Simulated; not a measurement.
The polonium ion Po67+, configuration [Ne] 3s2 3p5.

Calculated with a radial shooting solver on a logarithmic mesh with Libxc functionals: Dirac Kohn-Sham, BLYP, spin-unpolarised, spherical densities, finite nucleus; open shells fill j = l - 1/2 first; Fermi nuclear charge, rms radius 5.5628 fm.

Energy parts (eV):
total: -462756.06
kinetic: 563689.82
electron-nucleus: -1065606.18
Hartree: 44792.11
exchange-correlation: -5631.80

Orbitals (lengths in bohr, moments of r in powers of bohr; r(90%) holds 90 % of the orbital's charge):
[
 {"orbital": "1s1/2", "occ.": "2", "eigenvalue (eV)": "-98631.14", "r(90%)": "0.0285", "<1/r>": "105.2"},
 {"orbital": "2s1/2", "occ.": "2", "eigenvalue (eV)": "-22190.95", "r(90%)": "0.101", "<1/r>": "26.37"},
 {"orbital": "2p1/2", "occ.": "2", "eigenvalue (eV)": "-21607.65", "r(90%)": "0.0877", "<1/r>": "26.27"},
 {"orbital": "2p3/2", "occ.": "4", "eigenvalue (eV)": "-19106.83", "r(90%)": "0.0993", "<1/r>": "20.72"},
 {"orbital": "3s1/2", "occ.": "2", "eigenvalue (eV)": "-8772.960", "r(90%)": "0.230", "<1/r>": "10.40"},
 {"orbital": "3p1/2", "occ.": "2", "eigenvalue (eV)": "-8552.574", "r(90%)": "0.221", "<1/r>": "10.31"},
 {"orbital": "3p3/2", "occ.": "3", "eigenvalue (eV)": "-7891.979", "r(90%)": "0.239", "<1/r>": "8.800"}
]

The highest occupied level is 3p3/2 at -7892.0 eV. Summed over all electrons, <r^2> = 0.2330 bohr^2, which gives a Langevin (diamagnetic) susceptibility term of -0.185 x 10^-6 cm^3/mol. For comparison, the ionisation energy in NIST's Atomic Spectra Database is 7950 eV (theoretical). In exact Kohn-Sham theory the highest level is minus the ionisation energy; the functional's error, spin-orbit coupling or QED terms that a run lacks, the filling of open shells and the uncertainty of a tabulated value can all part the two. The electron density at the nucleus is 3.209e+06 e/bohr^3. The density falls to 0.001 e/bohr^3 at r = 0.50 bohr.

Beside tabulated values, note that spin-unpolarised runs miss the spin-polarisation part of the exchange energy of open shells.

Timing: the run behind this took 0.05 s of wall time on one thread (processor not recorded).
